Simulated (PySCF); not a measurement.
Radial density of Bh⁸⁴⁺ (bohrium, charge +84)

B3LYP, [Ar] 3d5, high-spin 6S determinant. All numbers are calculated (PySCF 2.14, scalar relativity by spin-free X2C-1e, in an uncontracted even-tempered set (16 s from 32 bohr⁻², ratio 2.5; 13 p from 41 bohr⁻², ratio 2.5; 7 d from 41 bohr⁻², ratio 2.5; 4 f from 150 bohr⁻², ratio 2.7; 3 g from 230 bohr⁻², ratio 2.7)).

| r (bohr) | 4πr²ρ (e/bohr) | 4πr²(ρα − ρβ) |
| --- | --- | --- |
| 0.0150 | 138.7 | 0.2638 |
| 0.0253 | 193.6 | 2.4851 |
| 0.0426 | 180.6 | 14.9661 |
| 0.0716 | 118.6 | 43.9247 |
| 0.120 | 120.9 | 39.3199 |
| 0.202 | 15.18 | 4.8561 |
| 0.341 | 0.09881 | 0.0376 |

Densities and radii are taken from the X2C orbitals without a picture-change correction, which distorts them close to the nucleus.

Spin-orbit coupling, which splits the p, d and f shells strongly at this Z, is absent. Spin-orbit coupling is strong in this species (close to jj coupling), so the high-spin LS determinant is a model state, not a physical level.
